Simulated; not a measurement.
The same ligand exchange along the group B, Al, Ga, In.

Computed with an electronic-structure code on PBE0-D4/def2-TZVP structures; ΔE is electronic, products minus reactants. CBS: MP2 limit from def2 TZ/QZ plus the TZ coupled-cluster correction, frozen cores. This one scheme is used for every species. DFT in def2-TZVPP. def2 core potentials past Kr. For Ga, In outer-core shells are correlated without core-valence functions, which leaves a few kJ/mol of doubt a bond. Scalar relativity is left out up to krypton. One conformer a species, not always the lowest.

```
                                                reaction  CCSD(T)/CBS(def2) (kJ/mol)
                    `CCB(F)F` + CH₃SH → `CSB(F)F` + `CC`                         -57
`C[CH2][Al]([F])[F]` + CH₃SH → `C[S][Al]([F])[F]` + `CC`                        -110
`C[CH2][Ga]([F])[F]` + CH₃SH → `C[S][Ga]([F])[F]` + `CC`                         -83
`C[CH2][In]([F])[F]` + CH₃SH → `C[S][In]([F])[F]` + `CC`                           ?
```

Problem. Fill in the missing values. (Estimate.)

Solution. The program gave: `C[CH2][In]([F])[F]` + CH₃SH → `C[S][In]([F])[F]` + `CC`: -87.7 kJ/mol.

Largest T1 diagnostic: 0.016, for `C[S][In]([F])[F]`.

Wall-clock times of runs on species here: CCSD(T)/def2-TZVPP single point (10 runs), 1.4 s to 4.4 min each. They ran on 2 to 4 threads of various AMD EPYC, Arm Neoverse and Intel Xeon processors (where recorded), plus one NVIDIA H100 GPU for one of the runs. Some shared hosts and GPUs; development build.
